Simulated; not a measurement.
`CC[O][Al]([F])[F]` + CH₃SH → `C[S][Al]([F])[F]` + `CCO`  (ligand exchange at the Al–O bond)

Isolated molecules relaxed with PBE0-D4/def2-TZVP; ΔE leaves out vibrations. CCSD(T)/CBS adds triple-zeta CCSD(T) − MP2 to the extrapolated MP2 energy (def2 sets, frozen cores). This one scheme is used for every species. One conformer a species, not always the lowest.

```tsv
species	CCSD(T)/CBS(def2) energy (Eh)
`CC[O][Al]([F])[F]`	-596.09937
CH₃SH	-438.22835
`C[S][Al]([F])[F]`	-879.43566
`CCO`	-154.88256
```

(1) Work out ΔE.

Largest T1 diagnostic among the species: 0.012.

## Answers

(1) ΔE = (-879.43566) + (-154.88256) − (-596.09937) − (-438.22835) = 0.00950 Eh = +24.9 kJ/mol.

At CCSD(T), def2-SVP lies +8.4 kJ/mol from the extrapolated value and def2-TZVPP +3.5 kJ/mol. From BLYP to BHLYP (50 % exact exchange), in def2-TZVPP and without D4, ΔE moves by +4.5 kJ/mol. In def2-TZVPP, CCSD(T) changes the Hartree–Fock value by −7.0 kJ/mol (the triples alone add −2.6 kJ/mol) and MP2 changes it by −7.1 kJ/mol.

Wall-clock times of runs on species here: CCSD(T)/def2-TZVPP single point (4 runs), 1.4 s to 4.2 min each. They ran on 2 to 4 threads of Arm Neoverse V2 or Intel Xeon 6975P-C (where recorded). Some shared hosts; development build.
